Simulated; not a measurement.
Reactions of `BCBS`.

Gas-phase electronic energies from the program, PBE0-D4/def2-TZVP geometries. CBS: MP2 limit from def2 TZ/QZ plus the TZ coupled-cluster correction, frozen cores. This one scheme is used for every species. DFT in def2-TZVPP. def2 core potentials past Kr. For Sn outer-core shells are correlated without core-valence functions, which leaves a few kJ/mol of doubt a bond. Each species was taken in one conformer, which may not be the lowest.

```json
{"reaction": "`BCBS` + `C=CN[SiH3]` → `BN([SiH3])C=C` + `CBS`", "ωB97X-V (kcal/mol)": "-27.9", "r2SCAN-D4 (kcal/mol)": "-27.6"}
{"reaction": "`BCBS` + `C[SiH3]` → `[SiH3]CBS` + `BC`", "ωB97X-V (kcal/mol)": "0.4", "r2SCAN-D4 (kcal/mol)": "0.7"}
{"reaction": "`BCBS` + `[SH][SnH2][Cl]` → `SBS` + `B[CH2][SnH2][Cl]`", "ωB97X-V (kcal/mol)": "-1.5", "r2SCAN-D4 (kcal/mol)": "-2.4"}
{"reaction": "`BCBS` + H₂S → `SBS` + `BC`", "ωB97X-V (kcal/mol)": "-13.7", "r2SCAN-D4 (kcal/mol)": "-14.6"}
{"reaction": "`BCBS` + `OC(F)Cl` → `BOC(F)Cl` + `CBS`", "ωB97X-V (kcal/mol)": "-26.1", "r2SCAN-D4 (kcal/mol)": "-25.3"}
{"reaction": "`BCBS` + `N[SiH2]F` → `BN[SiH2]F` + `CBS`", "ωB97X-V (kcal/mol)": "-27.6", "r2SCAN-D4 (kcal/mol)": "-27.5"}
```

Q: Give the CCSD(T)/CBS values in the same order. (An estimate is asked.)

A: Computed: -29.2, 0.4, -3.0, -13.4, -26.2, -27.7 kcal/mol.

Largest T1 diagnostic: 0.014, for `SBS`.

Wall times of runs on species here: PBE0-D4/def2-TZVP vibrational analysis (14 runs), 2.9 s to 5.5 min each. They ran on 2 to 4 threads of various AMD EPYC, Arm Neoverse and Intel Xeon processors (where recorded), plus one NVIDIA H100 GPU for 2 of the runs. Some shared hosts and GPUs; development build.
